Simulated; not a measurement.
Values are calculated unless marked as measured or tabulated.
Species: Tl4+. Configuration: [Xe] 4f14 5d8 6p1 (not the ground configuration).

Level of theory: Dirac Kohn-Sham, PBE, spin-unpolarised, spherical densities, finite nucleus; open shells fill j = l - 1/2 first; Fermi nuclear charge, rms radius 5.4759 fm (a radial shooting solver on a logarithmic mesh with Libxc functionals).

Energy parts (eV):
part                       energy
total                  -551813.95
kinetic                 638876.86
electron-nucleus      -1389942.87
Hartree                 209594.14
exchange-correlation    -10342.08

Orbitals (lengths in bohr, moments of r in powers of bohr; <r^-3> diverges for s and p1/2):
| orbital | occ. | eigenvalue (eV) | <r^-3> | <1/r> |
|---|---|---|---|---|
| 1s1/2 | 2 | -85485.20 | - | 99.36 |
| 2s1/2 | 2 | -15251.94 | - | 24.52 |
| 2p1/2 | 2 | -14647.95 | - | 24.49 |
| 2p3/2 | 4 | -12582.54 | 22400 | 19.69 |
| 3s1/2 | 2 | -3679.954 | - | 8.998 |
| 3p1/2 | 2 | -3406.335 | - | 8.913 |
| 3p3/2 | 4 | -2947.150 | 5262 | 7.659 |
| 3d3/2 | 4 | -2493.709 | 922.0 | 7.558 |
| 3d5/2 | 6 | -2395.632 | 756.7 | 7.276 |
| 4s1/2 | 2 | -861.7526 | - | 3.817 |
| 4p1/2 | 2 | -743.6171 | - | 3.708 |
| 4p3/2 | 4 | -631.9620 | 1285 | 3.274 |
| 4d3/2 | 4 | -438.6966 | 203.5 | 3.075 |
| 4d5/2 | 6 | -417.8575 | 163.1 | 2.977 |
| 4f5/2 | 6 | -168.3640 | 35.28 | 2.627 |
| 4f7/2 | 8 | -163.7570 | 33.46 | 2.589 |
| 5s1/2 | 2 | -181.8331 | - | 1.579 |
| 5p1/2 | 2 | -141.8588 | - | 1.459 |
| 5p3/2 | 4 | -121.1482 | 235.5 | 1.304 |
| 5d3/2 | 4 | -65.1680 | 25.67 | 1.041 |
| 5d5/2 | 4 | -62.5944 | 20.24 | 1.008 |
| 5f5/2 | 0 | -19.9964 | 0.7243 | 0.4472 |
| 5f7/2 | 0 | -19.9108 | 0.6907 | 0.4430 |
| 6s1/2 | 0 | -49.1878 | - | 0.6384 |
| 6p1/2 | 1 | -39.0979 | - | 0.5600 |
| 6p3/2 | 0 | -35.8325 | 37.85 | 0.5137 |
| 6d3/2 | 0 | -23.1956 | 3.913 | 0.3908 |
| 6d5/2 | 0 | -22.7964 | 3.205 | 0.3844 |
| 7p1/2 | 0 | -18.6265 | - | 0.2965 |

The highest occupied level is 6p1/2 at -39.098 eV. The configuration is held as typed, so some empty levels lie below it. The density falls to 0.001 e/bohr^3 at r = 3.48 bohr.

Time and hardware: the calculation behind this took 0.24 s of wall time on one thread of Arm Neoverse N1. The host was shared, so the time is rough.
